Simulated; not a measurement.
`CO[Si]1(Cl)CO1` + NH₃ → `N[Si]1(Cl)CO1` + CH₃OH  (ligand exchange at the Si–O bond)

Isolated molecules relaxed with PBE0-D4/def2-TZVP; ΔE leaves out vibrations. CCSD(T)/CBS is the MP2 limit (def2-TZVPP, def2-QZVPP) plus CCSD(T) − MP2 in def2-TZVPP, frozen cores. This one scheme is used for every species. DFT in def2-TZVPP. B3LYP here is the variant with VWN-RPA as its local correlation; programs differ in this. One conformer a species, not always the lowest.

```csv
level,ΔE (kcal/mol),difference from CCSD(T)/CBS
PBE-D4,7.7,-0.7
r2SCAN-D4,8.4,0.0
PBE0-D4,7.5,-0.9
B3LYP-D4,8.8,0.4
ωB97X-V,8.1,-0.3
ωB97M-V,8.2,-0.2
B2PLYP,8.5,0.1
PBE,7.2,-1.2
r2SCAN,8.3,-0.1
PBE0,7.0,-1.4
HF/def2-TZVPP,8.2,-0.2
MP2/def2-TZVPP,8.6,0.2
SCS-MP2/def2-TZVPP,8.7,0.3
CCSD/def2-TZVPP,8.4,0.0
MP2/def2-QZVPP,8.5,0.1
HF/CBS(def2),8.4,0.0
CCSD(T)/CBS,8.4,0
```

Largest T1 diagnostic among the species: 0.012.

The D4 term adds +0.8 kcal/mol with B3LYP and +0.5 kcal/mol with PBE0; it sums over pairs of atoms, weighted by their polarisabilities, and B3LYP, whose exchange is more repulsive, gets the larger term.

CCSD(T)/CBS has its own doubt, a few kJ/mol and more with outer-core shells, so smaller differences from it don't rank the levels.

Wall times of runs on species here (4 to 11 atoms): PBE-D4/def2-TZVPP single point (4 runs), 1.1 to 3.6 s each on 2 to 4 threads; CCSD(T)/def2-QZVPP single point (2 runs), 10 to 87 s each on 2 threads. They ran on various AMD EPYC and Arm Neoverse processors (where recorded). Some hosts were shared, and the program was a development build.
